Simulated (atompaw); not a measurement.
**How hard is this hafnium PAW (atompaw) potential?**

hafnium, PAW, made with atompaw 4.2.0.5 (PBE, scalar-relativistic). Core [Kr] 4d10, reference 4f14 5s2 5p6 5d2 6s2 6p0. Waves: 5s (bound): rc 1.85 bohr; 6s (bound): rc 2.60 bohr; 5p (bound): rc 2.15 bohr; 6p (bound, empty): rc 2.60 bohr; 5d (bound): rc 2.60 bohr; 5d channel at 0.2 Ry: rc 2.60 bohr; 4f (bound): rc 1.10 bohr; 4f channel at -0.65 Ry: rc 1.10 bohr. Local part: bessel scheme, radius 2.40 bohr. Core correction: smooth core density matched at 1.30 bohr. Augmentation charge: sinc compensation charge, radius 2.50 bohr; PAW radius 2.60 bohr; waves and projectors: custom rrkj gramschmidtortho.

The pseudo-atom Hamiltonian at the reference potential is diagonalised in spherical Bessel functions j_l(qr) that vanish at 20 bohr, with q² up to the cutoff. All-electron valence levels (Ry): 5s -4.9256, 6s -0.3755, 5p -2.6146, 6p -0.1026, 5d -0.1976, 4f -1.2373.

Q: How do the lowest levels (Ry) of each channel move with the cutoff, and are there ghosts?

A:

| cutoff (Ry) | s #1 | s #2 | s #3 | p #1 | p #2 | d #1 | d #2 | f #1 | Σ f·Δε (mRy) |
| --- | --- | --- | --- | --- | --- | --- | --- | --- | --- |
| 8 | -4.6975 | -0.3753 | -0.0026 | -2.1686 | -0.1021 | -0.1293 | 0.0573 | 0.1026 | 22027.8 |
| 18 | -4.9249 | -0.3755 | -0.0026 | -2.6139 | -0.1026 | -0.1974 | 0.0537 | 0.1026 | 18764.6 |
| 35 | -4.9255 | -0.3755 | -0.0026 | -2.6146 | -0.1026 | -0.1976 | 0.0537 | 0.1026 | 18758.4 |
| 55 | -4.9256 | -0.3755 | -0.0026 | -2.6146 | -0.1026 | -0.1976 | 0.0537 | -0.1934 | 14614.3 |
| 80 | -4.9256 | -0.3755 | -0.0026 | -2.6146 | -0.1026 | -0.1976 | 0.0537 | -1.1181 | 1668.8 |
| 120 | -4.9256 | -0.3755 | -0.0026 | -2.6146 | -0.1026 | -0.1976 | 0.0537 | -1.2348 | 34.9 |
| 200 | -4.9256 | -0.3755 | -0.0026 | -2.6146 | -0.1026 | -0.1976 | 0.0537 | -1.2370 | 3.5 |
| 350 | -4.9256 | -0.3755 | -0.0026 | -2.6146 | -0.1026 | -0.1976 | 0.0537 | -1.2373 | 0.1 |
| 400 | -4.9256 | -0.3755 | -0.0026 | -2.6146 | -0.1026 | -0.1976 | 0.0537 | -1.2373 | 0.0 |

Result: no extra level below or beside the all-electron valence levels (s, p, d, f tested); 10 mRy is reached at 180 Ry and 1 mRy at 260 Ry.

Cost: the atompaw run behind this took 16 s of wall time on one thread (processor not recorded).
